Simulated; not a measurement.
Species: Lv. Configuration: [Rn] 5f14 6d10 7s2 7p4 (a chosen configuration; the ground configuration is not known).

All-electron calculation, scalar-relativistic Kohn-Sham, LDA (Slater exchange, VWN5 correlation), spin-polarised, spherical densities, point nucleus; open shells are filled with parallel spins first (spin-orbit coupling, left out, can overturn this in heavy ions); hard spherical wall at 8 bohr. Program: a radial shooting solver on a logarithmic mesh with Libxc functionals.

Energy parts (eV):
part                       energy
total                 -1411755.85
kinetic                1994713.85
electron-nucleus      -3880303.64
Hartree                 493146.79
exchange-correlation    -19312.86

Orbitals (lengths in bohr, moments of r in powers of bohr; <r^-3> diverges for s and p1/2):
| orbital | occ. | eigenvalue (eV) | <r^2> | <r^-3> |
|---|---|---|---|---|
| 1s up | 1 | -214476.7 | 0.0001204 | - |
| 1s down | 1 | -214476.7 | 0.0001204 | - |
| 2s up | 1 | -44532.83 | 0.001748 | - |
| 2s down | 1 | -44532.82 | 0.001748 | - |
| 2p up | 3 | -32095.43 | 0.001945 | 138800 |
| 2p down | 3 | -32095.42 | 0.001945 | 138800 |
| 3s up | 1 | -12034.58 | 0.01153 | - |
| 3s down | 1 | -12034.57 | 0.01153 | - |
| 3p up | 3 | -8744.333 | 0.01457 | 37140 |
| 3p down | 3 | -8744.321 | 0.01457 | 37140 |
| 3d up | 5 | -6981.750 | 0.01255 | 3060 |
| 3d down | 5 | -6981.740 | 0.01255 | 3060 |
| 4s up | 1 | -3507.874 | 0.05157 | - |
| 4s down | 1 | -3507.860 | 0.05157 | - |
| 4p up | 3 | -2449.360 | 0.06811 | 10950 |
| 4p down | 3 | -2449.345 | 0.06811 | 10950 |
| 4d up | 5 | -1780.446 | 0.07363 | 854.9 |
| 4d down | 5 | -1780.430 | 0.07363 | 854.9 |
| 4f up | 7 | -1177.997 | 0.06590 | 200.7 |
| 4f down | 7 | -1177.983 | 0.06590 | 200.7 |
| 5s up | 1 | -951.8787 | 0.1960 | - |
| 5s down | 1 | -951.8535 | 0.1960 | - |
| 5p up | 3 | -596.3619 | 0.2725 | 3233 |
| 5p down | 3 | -596.3357 | 0.2725 | 3233 |
| 5d up | 5 | -348.9939 | 0.3463 | 225.6 |
| 5d down | 5 | -348.9616 | 0.3463 | 225.6 |
| 6s up | 1 | -194.6001 | 0.7749 | - |
| 6s down | 1 | -194.5364 | 0.7749 | - |
| 5f up | 7 | -125.3347 | 0.4738 | 40.62 |
| 5f down | 7 | -125.2929 | 0.4737 | 40.62 |
| 6p up | 3 | -94.1942 | 1.231 | 716.5 |
| 6p down | 3 | -94.1178 | 1.230 | 717.0 |
| 6d up | 5 | -26.2702 | 2.268 | 33.42 |
| 6d down | 5 | -26.0296 | 2.241 | 33.76 |
| 7s up | 1 | -22.2822 | 4.237 | - |
| 7s down | 1 | -21.6522 | 4.178 | - |
| 7p up | 3 | -5.5672 | 10.03 | 66.67 |
| 7p down | 1 | -4.6539 | 10.27 | 66.44 |
| 7d up | 0 | 2.5293 | 22.05 | 1.751 |
| 7d down | 0 | 3.0979 | 22.85 | 1.527 |
| 6f up | 0 | 6.0930 | 23.55 | 0.1380 |
| 6f down | 0 | 6.6185 | 24.58 | 0.1204 |

The highest occupied level is 7p down at -4.654 eV. The density falls to 0.001 e/bohr^3 at r = 4.89 bohr. Spin moment in Bohr magnetons: 2. The pressure on the wall is 0.220 GPa.

The calculation behind this needed 0.79 s (wall time) on one thread (processor not recorded).
